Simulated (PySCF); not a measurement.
# What settings do to a single point of [Er(C4H4)2]−

The sound run of [Er(C4H4)2]− (singlet in the valence; each metal's 4f electrons, 11 of them, lie in its core potential, out of spins and levels) uses PySCF 2.14.0, RKS r2SCAN, Er lcecp-1-SVP with ECP57, C def2-SVP, H def2-SVP; non-relativistic Hamiltonian with scalar-relativistic core potentials where named; density fitting; no spin-orbit coupling, grid (50, 194), threshold 1e-8 Eh and 55 cycles, at the relaxed geometry:

```xyz
17

Er   -0.0033    0.6102   -0.0053
C     1.0136    0.2142    2.3130
C    -0.2239    1.0119    2.4132
C    -0.9953   -0.2308    2.1022
C     0.2592   -0.9727    2.0236
H     2.0848    0.4516    2.3644
H    -0.4796    1.8298    3.0978
H    -2.0139   -0.5346    2.3650
H     0.5252   -1.9823    1.6818
C     1.0010   -0.2633   -2.0929
C    -0.2529   -1.0055   -2.0092
C    -1.0071    0.1757   -2.3214
C     0.2300    0.9732   -2.4285
H     2.0217   -0.5700   -2.3438
H    -0.5196   -2.0088   -1.6501
H    -2.0781    0.4113   -2.3835
H     0.4882    1.7789   -3.1264
```

There Er1 has a Mulliken charge of 0.55 e and the dipole about the centre of mass is 2.96 D. Each run below changes one thing and starts from free metal ions and neutral atoms unless it says otherwise; with 55 cycles, smearing, a level shift and second-order steps follow where DIIS fails, and their cycles count. Energy shifts count from the sound run. On f atoms grids over 110 angular points are at least (60, 302).

| change | outcome | cycles | energy shift (eV) | largest force component (eV/Å) | charge on Er1 (e) | dipole about the centre of mass (D) |
| --- | --- | --- | --- | --- | --- | --- |
| all coordinates × 1.12 | converged | 14 | 6.33 | 3.12 | 0.65 | 3.08 |
| grid (15, 26) | converged | 11 | 4.16 | 1.56 | 0.60 | 3.07 |
| cycle limit 3 | not converged | 3 | – | – | – | – |

How does the run with this change end: threshold 1e-05?

outcome converged, cycles 8, energy shift (eV) 0.0000, largest force component (eV/Å) 0.01, charge on Er1 (e) 0.55, dipole about the centre of mass (D) 2.95.

Unsound on purpose, so not properties of the compound: grid (15, 26).

Forces carry noise of the integration grid, about 0.01 to 0.03 eV/Å.

No frequency check is given that shows the relaxed geometry to be a minimum. An lcecp potential fixes the number of 4f electrons, so in runs with it no electron can move into or out of that shell.

Timing: 6 timed runs behind this (inputs of 17 atoms; 1 unconverged or failed) lasted 5.8 s to 11 min of wall time each (median 23 s), on 4 threads of Intel Xeon. The hosts were shared with other jobs.
